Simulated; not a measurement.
Program: an electronic-structure code.

Input file:

```yaml
crystal:
  lattice:
    - [6.3, 0.0, 0.0]
    - [0.0, 6.3, 0.0]
    - [0.0, 0.0, 6.3]
  atoms:
    - { symbol: Mo, position: [-0.00449015, -0.02196608, -0.03179053] }
    - { symbol: Mo, position: [0.48256648, 0.0285124, -0.00368794] }
    - { symbol: Mo, position: [0.02941971, 0.4968971, 0.02213995] }
    - { symbol: Mo, position: [-0.00640715, 0.00090132, 0.50671902] }
    - { symbol: Mo, position: [0.23730973, 0.24626641, 0.24206595] }
    - { symbol: Mo, position: [0.52868968, 0.52958186, 0.02874183] }
    - { symbol: Mo, position: [0.51115094, -0.00498944, 0.51839669] }
    - { symbol: Mo, position: [0.76174019, 0.22276913, 0.25150682] }
    - { symbol: Mo, position: [-0.05321645, 0.50506969, 0.48549975] }
    - { symbol: Mo, position: [0.24434623, 0.77114582, 0.30352956] }
    - { symbol: Mo, position: [0.20456024, 0.26203212, 0.73478666] }
    - { symbol: Mo, position: [0.50049548, 0.47679094, 0.51676489] }
    - { symbol: Mo, position: [0.749221, 0.75899071, 0.22095004] }
    - { symbol: Mo, position: [0.72495396, 0.24832587, 0.72575178] }
    - { symbol: Mo, position: [0.25401303, 0.73163575, 0.71052115] }
    - { symbol: Mo, position: [0.72431318, 0.74332757, 0.7642799] }
    - { symbol: "N", position: [0.22889223, 0.77131991, 0.00121178] }
basis:
  ecutwfc: 420.0
kpoints:
  mp_grid: { grid: [3, 3, 3] }
hamiltonian:
  xc: pbe
scf:
  occupations: { method: fermi_dirac, width: 0.15 }
  lower_state_search: "off"
  max_iter: 94
md:
  timestep: 1
  n_steps: 25
  ensemble: nve
  temperature: 2100.0
  initial_velocities: maxwell_boltzmann
  seed: 720561
  temperature_schedule: [{ n_steps: 10, end_temperature: 100.0 }]
```

Run as:

```bash
$ dft run input.yaml --threads 4 --pin off --max-ram 10240MiB --backend cpu --events-out ev --progress --plain --runs-dir out
```

Does this input run?

The input was rejected before any iteration.

```
Error: invalid value for `md.temperature_schedule`: only applies to ensemble: nvt_langevin, nvt_nose_hoover or npt_langevin, whose set-point it moves — drop it or switch ensemble
```

Run time: the PBE dynamics run behind this (17 atoms in its input) lasted 0.05 s of wall time on 4 threads of Intel Xeon Platinum 8488C (Sapphire Rapids), with a peak memory of 0.11 GiB. The host was shared with other jobs. The program was a development build.
